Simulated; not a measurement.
The gradient vanishes at this geometry of TiCl2(OSiH3) (point group C2v).

```xyz
8

Ti     1.8887    -0.0606     0.0000
Cl     3.0114     1.8505     0.0000
Cl     2.8864    -2.0398     0.0000
O      0.0920    -0.0027     0.0000
Si    -1.6235     0.0521     0.0000
H     -3.1641     0.1012     0.0000
H     -1.4971     1.5648     0.0000
H     -1.5937    -1.4656     0.0000
```
Charge 0, spin multiplicity 2.

### Question
Is this stationary point a minimum or a saddle point for PBE/def2-TZVP, unrestricted? Give the evidence from the Hessian.

### Answer
Saddle of order 3, 1073i, 100i, 64i cm⁻¹. Modes (cm⁻¹): 1073i, 100i, 64i, 34, 48, 94, 165, 329, 470, 485, 770, 828 (the lowest ones). The 1073i mode moves mainly H6, H7, H8. Stepping along it and relaxing lowers the energy by 2.76 eV: the bonds are kept (that point against this one: H–Si 1.49 against 1.52/1.54 Å; O–Si 1.67 against 1.72 Å; sorted bond angles differing by up to 71° as the planar silicon centre becomes tetrahedral), and the point group is then Cs (very flat minimum (lowest mode 7i cm⁻¹; its symmetry is not resolved)). At the final point <S²> = 0.75. The multiplicity was held at 2; other spin states were not compared, and one may lie lower.
